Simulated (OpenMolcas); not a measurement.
# Th3+ in a point-charge field

Th3+ among 12 point charges of -1.5 e arranged as a cuboctahedron (Oh), 2.88 Å from the ion. The active orbitals were held to one l.
```
   2.0365    2.0365    0.0000  -1.50
   2.0365   -2.0365    0.0000  -1.50
  -2.0365    2.0365    0.0000  -1.50
  -2.0365   -2.0365    0.0000  -1.50
   0.0000    2.0365    2.0365  -1.50
   0.0000    2.0365   -2.0365  -1.50
   0.0000   -2.0365    2.0365  -1.50
   0.0000   -2.0365   -2.0365  -1.50
   2.0365    0.0000    2.0365  -1.50
  -2.0365    0.0000    2.0365  -1.50
   2.0365    0.0000   -2.0365  -1.50
  -2.0365    0.0000   -2.0365  -1.50
```

```yaml
Program: OpenMolcas
Method: CASSCF
Basis: ANO-RCC-VDZP [8s7p5d3f1g]
Scalar_Hamiltonian: DKH2, point nucleus
Active_space: 1 electron in 7 orbitals (5f)
State_averaging: 2S+1 = 2 odd, 7 roots
Spin-orbit_coupling: state interaction with AMFI integrals over the reference wave functions
```

The lowest spin-free states (labels of O, the rotations of Oh), above the lowest:

```csv
State,Degeneracy,E (cm-1),Free-ion L (%)
2T1,3,0.0,F (100)
2A2,1,2991,F (100)
2T2,3,7624,F (100)
```

The lowest levels with spin-orbit coupling:

| E (cm-1) | Degeneracy | Label | 2S+1 | J | |mJ| (%) | g |
| --- | --- | --- | --- | --- | --- | --- |
| 0.0 | 4 | Γ8 | 2 | 2.82 | 1/2 (41) |  |
| 751.7 | 2 | Γ6 | 2 | 3.50 | 1/2 (58) | 2.67 2.67 2.67 |
| 3199 | 2 | Γ7 | 2 | 2.98 | 3/2 (57) | 1.43 1.43 1.43 |
| 7807 | 2 | Γ7 | 2 | 3.08 | 3/2 (51) | 0.57 0.57 0.57 |
| 8011 | 4 | Γ8 | 2 | 3.23 | 1/2 (29) |  |

Powder χT (cm3 K/mol): 0.0804 at 2 K, 0.0882 at 10 K, 0.128 at 50 K, 0.177 at 100 K, 0.275 at 200 K, 0.371 at 300 K. The effective moment at 300 K is 2.828 √(χT) = 1.72 μB.

Hund's rules give f1 the level 2F5/2 with g = 0.857, so an isolated free-ion multiplet has χT = g² J(J+1) / 8 = 0.804 cm3 K/mol. The computed 0.371 at 300 K differs by -54 %, through the field's splitting, the mixing of terms and any other multiplet in reach.

This is an electrostatic model: the charges have no orbitals. No measured value stands beside these numbers.

Run time: the OpenMolcas run behind this took 2.5 s (wall time) on one thread (processor not recorded). Command: `OMP_NUM_THREADS=1 MOLCAS_MEM=2252 MOLCAS_PROJECT=a pymolcas a.inp > a.log`.
